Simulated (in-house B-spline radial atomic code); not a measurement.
## Binding energies in Tl6+

NIST's tabulated ground configuration is [Xe] 4f14 5d7; each binding energy is the energy of the ion with one electron taken from that subshell, relaxed, less that of the parent. All numbers are computed (Dirac-Hartree-Fock, average of configuration; Fermi nucleus of rms radius 5.4759 fm) with a radial B-spline atomic code at the basis-set limit, not measured. Energies include first-order Breit, QED and recoil terms.

```csv
subshell,X-ray name,binding energy (eV),-ε (eV),relaxation (eV)
1s,K,85621.4,86186.8,91.5
2s,L1,15449.1,15564.1,53.9
2p1/2,L2,14794.9,14914.0,58.9
2p3/2,L3,12752.8,12845.0,54.8
3s,M1,3807.9,3849.7,29.2
3p1/2,M2,3516.1,3558.3,30.4
3p3/2,M3,3057.2,3092.3,28.2
4s,N1,948.8,962.9,11.2
4p1/2,N2,822.8,836.4,11.1
4p3/2,N3,710.5,721.7,9.9
5s,O1,231.5,234.3,2.2
4f5/2,N6,216.2,225.3,9.3
4f7/2,N7,211.8,220.5,9.1
5p1/2,O2,186.3,188.7,1.9
5p3/2,O3,165.1,166.9,1.6
5d,"O4,5",99.64,100.62,0.98
```

Relaxation = -ε minus the binding energy without Breit, QED and recoil terms.

Emission lines follow as differences of binding energies, with λ = 12398.42 eV·Å / E:

```tsv
line	holes	energy (eV)	wavelength (Å)
K-L3	1s → 2p3/2	72868.6	0.17015
K-L2	1s → 2p1/2	70826.5	0.17505
K-M3	1s → 3p3/2	82564.2	0.15017
L1-M3	2s → 3p3/2	12391.9	1.0005
L3-M1	2p3/2 → 3s	8944.9	1.3861
```

Problem. What screening constant σ does Moseley's law, E = (3/4)·13.6057 eV·(Z - σ)², need for K-L3?

Solution. σ = -3.50.

Moseley's non-relativistic formula needs a falling, then negative, screening constant for heavy elements, because relativity binds the 1s electron more strongly than the formula allows.

Problem. What does it cost to remove both a 4f7/2 and a 5p3/2 electron?

Solution. 400.31 eV, which is 23.43 eV more than the two single binding energies together.

Problem. What does it cost to remove both a 4p3/2 and a 4f7/2 electron?

Solution. 957.23 eV, which is 34.95 eV more than the two single binding energies together.

Problem. What does it cost to remove both a 4s and a 4f5/2 electron?

Solution. 1201.7 eV, which is 36.63 eV more than the two single binding energies together.

Timing: 33 timed runs behind this needed 1.2 to 1.8 s of wall time each (median 1.5 s), on one thread (processor not recorded).
